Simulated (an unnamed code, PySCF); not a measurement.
Energy difference R1 → P1, each structure at its B3LYP-D3(BJ)/def2-TZVP stationary point, reached from a drawn start; harmonic modes at that level show minima.
P1, CH2O2 (SMILES O.[C-]#[O+]) (charge 0, multiplicity 1):
```xyz
5

C      0.00007     0.02927     1.61799
O     -0.00012     0.06305     2.74050
H      0.00022    -0.24048    -0.69025
O     -0.00011    -0.36879    -1.64621
H     -0.00006     0.51696    -2.02213
```
R1, CH2O2 (SMILES O.[C-]#[O+]) (charge 0, multiplicity 1):
```xyz
5

C      0.00000    -0.13186    -2.68672
O      0.00000    -0.04372    -1.56438
H      0.00000     0.44085     0.72721
O      0.00000     0.34236     1.68479
H      0.00000    -0.60763     1.83920
```

P less R. No zero-point or thermal terms. One arrangement of each flexible species, with no search for the lowest. No counterpoise correction.

Frozen-core correlation throughout. CBS: X⁻³ extrapolation of the correlation energy, Hartree–Fock from the larger set.

Codes used: unnamed code (Gaussian orbitals); PySCF for the D3/D4 terms. Each number belongs to the level named beside it.

PBE/def2-TZVPPD gives -1.42 kcal/mol for the reaction energy.

Q: Predict the shift from PBE, with its sign, for: PBE-D3(BJ)/def2-TZVPPD, r2SCAN/def2-TZVPPD, B3LYP/def2-TZVPPD, wB97M-V/def2-TZVPPD, B2PLYP/def2-TZVPPD, MP2/CBS(aug-cc-pVTZ, aug-cc-pVQZ), MP2/CBS(aug-cc-pVTZ, aug-cc-pVQZ) + ΔCCSD(T)/aug-cc-pVTZ.

A: PBE-D3(BJ)/def2-TZVPPD -0.07; r2SCAN/def2-TZVPPD 0.41; B3LYP/def2-TZVPPD 0.43; wB97M-V/def2-TZVPPD 0.49; B2PLYP/def2-TZVPPD 0.38; MP2/CBS(aug-cc-pVTZ, aug-cc-pVQZ) 0.22; MP2/CBS(aug-cc-pVTZ, aug-cc-pVQZ) + ΔCCSD(T)/aug-cc-pVTZ 0.55 kcal/mol. 6 of 7 lie above PBE; the widest gap is to MP2/CBS(aug-cc-pVTZ, aug-cc-pVQZ) + ΔCCSD(T)/aug-cc-pVTZ.

The unnamed code is a quantum-chemistry and plane-wave program.
